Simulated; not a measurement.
`N#[C][GeH]([C]#N)[C]#N` and `N#[C][Ge]([C]#N)([C]#N)[C]#N` differ in one atom or group.

PBE0-D4/def2-TZVP geometries, multiplicity 1.

Scalar relativity is left out up to krypton.

| property | `N#[C][GeH]([C]#N)[C]#N` |
| --- | --- |
| HOMO–LUMO gap (B3LYP/def2-TZVPP) / eV | 8.30 |
| LUMO energy (PBE0/def2-TZVPP) / eV | -2.06 |
| zero-point energy (PBE0-D4/def2-TZVP) / kJ/mol | 86.5 |
| HOMO energy (B3LYP/def2-TZVPP) / eV | -10.58 |
| LUMO energy (PBE/def2-TZVPP) / eV | -2.98 |
| LUMO energy (B3LYP/def2-TZVPP) / eV | -2.29 |

(1) Give the same properties after the change, and the shifts. (Estimate.)

## Answers

(1) The program gave:
```json
{"property": "HOMO–LUMO gap (B3LYP/def2-TZVPP) / eV", "`N#[C][Ge]([C]#N)([C]#N)[C]#N`": "8.12", "shift": "-0.18"}
{"property": "LUMO energy (PBE0/def2-TZVPP) / eV", "`N#[C][Ge]([C]#N)([C]#N)[C]#N`": "-2.75", "shift": "-0.69"}
{"property": "zero-point energy (PBE0-D4/def2-TZVP) / kJ/mol", "`N#[C][Ge]([C]#N)([C]#N)[C]#N`": "87.1", "shift": "0.6"}
{"property": "HOMO energy (B3LYP/def2-TZVPP) / eV", "`N#[C][Ge]([C]#N)([C]#N)[C]#N`": "-11.09", "shift": "-0.51"}
{"property": "LUMO energy (PBE/def2-TZVPP) / eV", "`N#[C][Ge]([C]#N)([C]#N)[C]#N`": "-3.65", "shift": "-0.67"}
{"property": "LUMO energy (B3LYP/def2-TZVPP) / eV", "`N#[C][Ge]([C]#N)([C]#N)[C]#N`": "-2.97", "shift": "-0.68"}
```

With PBE0 the HOMO falls by 0.54 eV and the LUMO falls by 0.69 eV, so the gap narrows by about 0.15 eV. PBE moves the HOMO by -0.42 eV and ωB97M-V by -0.58 eV. The zero-point energy changes by 0.6 kJ/mol with +3 modes.

B3LYP here is the variant with VWN-RPA as its local correlation; programs differ in this.

Positive LUMOs are unbound, so they and the gaps depend on the basis.

Wall times of runs on species here (8 to 9 atoms): PBE0-D4/def2-TZVPP single point (2 runs), 3.2 to 3.6 s each on 2 to 4 threads, plus one NVIDIA H100 GPU for one of the runs; PBE0-D4/def2-TZVP vibrational analysis (2 runs), 93 s to 2.7 min each on 2 to 4 threads, plus one NVIDIA H100 GPU for one of the runs. They ran on AMD EPYC 7R13 or Arm Neoverse V2. The hosts and some GPUs were shared, and the program was a development build.
